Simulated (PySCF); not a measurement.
## NMR parameters of [WH(CO)5]-

[WH(CO)5]-, [C5HO5W]-, point group C2v.

Geometry:
| atom | x (Å) | y (Å) | z (Å) |
| --- | --- | --- | --- |
| W1 | 0.010 | -0.005 | 0.120 |
| H2 | -0.007 | -0.017 | 1.954 |
| C3 | 0.016 | -0.004 | -1.900 |
| O4 | 0.016 | -0.009 | -3.062 |
| C5 | 2.053 | 0.004 | 0.281 |
| O6 | 3.201 | 0.008 | 0.408 |
| C7 | -2.034 | -0.015 | 0.260 |
| O8 | -3.183 | -0.020 | 0.377 |
| C9 | 0.002 | 2.032 | 0.327 |
| O10 | -0.003 | 3.174 | 0.498 |
| C11 | 0.020 | -2.044 | 0.313 |
| O12 | 0.024 | -3.187 | 0.475 |

Total charge -1.

GIAO calculations in PySCF 2.14.0 with density-fitted response routines on the PBE0-D3(BJ)/def2-SVP structure: isolated species, scalar relativity only through the core potential, equivalent atoms averaged; basis pcSseg-1 (def2-TZVP on W).

Q: Give the isotropic shieldings (ppm) with B3LYP, PBE0.

A: 
| atoms | environment | B3LYP | PBE0 |
| --- | --- | --- | --- |
| O4 | oxygen bonded to C | -77.5 | -74.5 |
| O6/O8/O10/O12 | oxygen bonded to C | -77.0 | -75.8 |
| C3 | carbon bonded to O, W | -50.5 | -44.5 |
| C5/C7/C9/C11 | carbon bonded to O, W | -48.5 | -43.2 |
| H2 | hydrogen on a W bonded to 5 C | 34.79 | 34.63 |
| HOMO–LUMO gap (eV) | – | 4.36 | 4.77 |

Q: And the chemical shifts, against references computed in the same way?

A: 
```csv
atoms,"nucleus, reference",B3LYP,PBE0
O4,"17O, H2O",411.6,409.1
O6/O8/O10/O12,"17O, H2O",411.0,410.3
C3,"13C, TMS",229.7,229.0
C5/C7/C9/C11,"13C, TMS",227.7,227.6
H2,"1H, TMS",-3.41,-3.37
```

Q: Which part of the shielding of O4 depends on the functional?

A: Diamagnetic: B3LYP 404, PBE0 403 ppm; paramagnetic: B3LYP -482, PBE0 -478 ppm.

W is described by an effective core potential, so it has no shielding of its own here; spin–orbit effects on the atoms bonded to it, which can be large, are absent, and the values of these neighbours are rough. Unscaled 17O shifts of doubly bonded oxygen tend to come out too high, by tens of ppm or more. Experimental scales use liquid or dissolved standards, which lie at an offset from isolated H2O (liquid H2O: subtract about 36 ppm).

Wall time of the runs with 12 atoms in the input: B3LYP/pcSseg-1 W:def2-TZVP NMR shielding, 40 s; PBE0/pcSseg-1 W:def2-TZVP NMR shielding, 60 s. They ran on one thread of Arm Neoverse V1. The times give a sense of scale, and aren't a controlled comparison. The hosts were shared with other jobs, which can slow a run.
